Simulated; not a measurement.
Reaction (redistribution): `N[SiH2]N[SiH2]Cl` + `[CH3][Mo](=[NH])(=[NH])[Cl]` → `C[SiH2]N[SiH2]Cl` + `[NH]=[Mo](=[NH])([NH2])[Cl]`

Program: an electronic-structure code. Geometries: PBE0-D4/def2-TZVP. ΔE: electronic, gas phase. CBS: MP2 limit from def2 TZ/QZ plus the TZ coupled-cluster correction, frozen cores. Functionals use def2-TZVPP. B3LYP here is the variant with VWN-RPA as its local correlation; programs differ in this. def2 core potentials past Kr. For Mo outer-core shells are correlated without core-valence functions, which leaves a few kJ/mol of doubt a bond. One conformer a species, not always the lowest.

`N[SiH2]N[SiH2]Cl`:

Z-matrix (Å, degrees):
```
Si
N 1 1.731
N 1 1.709 2 110.9
H 1 1.486 2 112.5 3 116.8
H 1 1.489 2 103.1 3 -125.0
Si 2 1.706 1 127.2 3 113.7
H 2 1.012 1 115.5 3 -51.1
H 3 1.007 1 122.0 2 -63.3
H 3 1.006 1 120.6 2 144.9
Cl 6 2.071 2 112.7 1 -80.7
H 6 1.480 2 109.7 1 161.6
H 6 1.477 2 109.8 1 37.3
```

`[CH3][Mo](=[NH])(=[NH])[Cl]`:

```xyz
10

C    -0.882   -1.214    0.257
Mo   -0.005    0.674   -0.020
N     1.285    0.692    1.114
N     0.609    0.605   -1.624
Cl   -1.468    2.399    0.287
H    -0.182   -2.037    0.111
H    -1.271   -1.250    1.278
H    -1.700   -1.306   -0.464
H     2.261    0.777    1.368
H     1.353    0.661   -2.307
```

`C[SiH2]N[SiH2]Cl`:

Cartesian coordinates in Å:
```
C -1.587 -1.012 0.886
Si -0.759 -0.487 -0.699
N 0.945 -0.190 -0.515
Si 1.702 1.313 -0.234
Cl 1.579 1.926 1.739
H -2.656 -1.174 0.727
H -1.464 -0.246 1.655
H -1.159 -1.944 1.264
H -0.948 -1.544 -1.731
H -1.337 0.794 -1.184
H 1.520 -1.002 -0.342
H 3.145 1.208 -0.540
H 1.019 2.358 -1.025
```

`[NH]=[Mo](=[NH])([NH2])[Cl]`:

Cartesian coordinates in Å:
```
N 0.383 0.188 1.676
Mo -0.394 -0.144 0.175
N -1.011 1.283 -0.567
N 0.939 -0.873 -1.010
Cl -2.134 -1.589 0.551
H 0.659 0.778 2.450
H -1.238 2.268 -0.603
H 0.991 -0.636 -1.989
H 1.804 -1.275 -0.681
```

```
        level  ΔE (kcal/mol)
        B3LYP           -3.9
HF/def2-QZVPP           -0.7
```

**Question.** What does CCSD(T)/CBS give? (Estimate.)

**Answer.** The calculation gave: -2.2 kcal/mol. The listed levels differ from it by -1.7, 1.5 kcal/mol.

Largest T1 diagnostic among the species: 0.021, so the coupled-cluster value is less sure than usual.

From PBE to PBE0 (25 % exact exchange), in def2-TZVPP and without D4, ΔE moves by +1.3 kcal/mol. In def2-TZVPP, CCSD(T) changes the Hartree–Fock value by −1.7 kcal/mol (the triples alone add −0.8 kcal/mol) and MP2 changes it by −1.4 kcal/mol.

CCSD(T)/CBS has its own doubt, a few kJ/mol and more with outer-core shells, so smaller differences from it don't rank the levels.

Wall-clock times of runs on species here (9 to 13 atoms): PBE0-D4/def2-TZVPP single point (4 runs), 2 to 5 s each; MP2/def2-QZVPP single point (4 runs), 15 to 37 s each; PBE0-D4/def2-TZVP relaxation (4 runs), 16 s to 3 min each; PBE0-D4/def2-TZVP vibrational analysis (3 runs), 87 s to 4.1 min each; CCSD(T)/def2-TZVPP single point (4 runs), 85 s to 5.3 min each. They ran on 4 threads of Arm Neoverse V1 or Intel Xeon 6975P-C (where recorded). Some hosts were shared, so the times are rough. The program was a development build.
